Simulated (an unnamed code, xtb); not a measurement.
Species: hydrogen bromide with 1 H2O, sum formula H₃OBr (charge 0, singlet). SMILES: Br.O
Structure (B3LYP-D3(BJ)/def2-TZVP (unnamed code) minimum search):
```
O
H 1 0.9639
H 1 0.9639 2 106.03
H 1 1.8713 2 111.85 3 122.18
Br 4 1.4479 2 155.96 1 171.84
```
Charge 0, spin multiplicity 1.

Harmonic wavenumbers from GFN2-xTB (xtb, at its own minimum), cm⁻¹: 81, 139, 175, 438, 506, 1509, 2244, 3628, 3632.

Question: Give the harmonic wavenumbers at B3LYP-D3(BJ)/def2-TZVP (unnamed code, finite differences of forces, unscaled).

Answer: 139, 196, 221, 483, 592, 1614, 2354, 3776, 3880 cm⁻¹. Zero-point energy 18.9 kcal/mol.

Question: From these and the geometry, give the ideal-gas thermochemistry at 298.15 K and 1 atm (rigid rotor, harmonic oscillator).

Answer: Point group Cs, rotational symmetry number 1. Rotational constants 319.7, 3.028, 3.013 GHz. S(trans) 39.69, S(rot) 22.23, S(vib) 8.11, S(elec, spin only) 0.00, S 70.0 cal/(mol K). H(298) - H(0) 3.73 kcal/mol; G - E(el) 1.8 kcal/mol.
